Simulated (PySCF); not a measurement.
Isomers C3H10O3Si2:

A. `[Si@H](O[SiH2]C)(C)C(=O)O`
B. SMILES [SiH3]O[SiH]1OCCCO1
C. `O=C(O)CO[SiH2]C[SiH3]`

Spectrum 1. 1H NMR (400 MHz, computed): δ 5.12 (s, 3H), 4.60 (m, 2H), 4.41 (m, 2H), 4.38 (s, 1H), 2.01 (m, 1H), 1.39 (m, 1H). 13C{1H} NMR (computed): δ 68.6 (CH2), 35.5 (CH2).

Spectrum 2. 1H NMR (400 MHz, computed): δ 6.67 (br s, 1H), 5.31 (m, 1H), 5.22 (m, 1H), 5.17 (q, 1H), 0.55 (m, 3H), 0.45 (d, 3H). 13C{1H} NMR (computed): δ 188.6 (C), 0.0 (CH3), -0.2 (CH3).

Spectrum 3. 1H NMR (400 MHz, computed): δ 6.44 (br s, 1H), 5.26 (t, 2H), 4.76 (s, 2H), 3.81 (t, 3H), 0.06 (m, 2H). 13C{1H} NMR (computed): δ 181.0 (C), 63.8 (CH2), -4.9 (CH2).

Isolated molecule, non-relativistic Hamiltonian, one conformer, rapidly exchanging positions averaged. Structure optimised with GFN2-xTB; GIAO PBE0/pcSseg-1 shieldings; PySCF 2.14.0 with density-fitted response routines.

Chemical shifts δ = σref − σ; TMS for 1H, 13C, all at this level. Where no couplings were computed, multiplicities follow the n + 1 count of equivalent neighbours, and m marks all less simple cases (inequivalent or close neighbours, rings, F or P nearby). Acid and N–H amide carbonyl carbons lie up to 10 ppm further downfield in solution (hydrogen bonding). Shifts are as computed. Against solution values, carbons near 30 ppm lie about +3 ppm off and those near 130 ppm about +5 ppm. Of 1309 compounds with measured shifts, 239 miss one by over three times the rms of a fit or turn the order of signals round; such compounds aren't used in these exercises. OH and NH positions are gas-phase values without hydrogen bonding to other molecules.

Which spectrum belongs to which compound?

Results:

1–B, 2–A, 3–C.

- Spectrum 1 (B): 2 13C signals; δC 68.6 is an sp3 CH2 bonded to O; δC 35.5 is an sp3 CH2 in a ring.
- Spectrum 2 (A): 3 13C signals; δC 0.0 is a methyl carbon bonded to Si; δC -0.2 is a methyl carbon bonded to Si.
- Spectrum 3 (C): 3 13C signals; δC 181.0 is a carboxylic acid carbon; δC 63.8 is an sp3 CH2 bonded to O, α to a carbonyl.

Timing: 3 timed runs behind this (PBE0/pcSseg-1 NMR shielding; inputs of 18 atoms) needed 38 to 79 s of wall time each, on one thread of Arm Neoverse N1 or Arm Neoverse V1. The hosts were shared, so the times are rough.
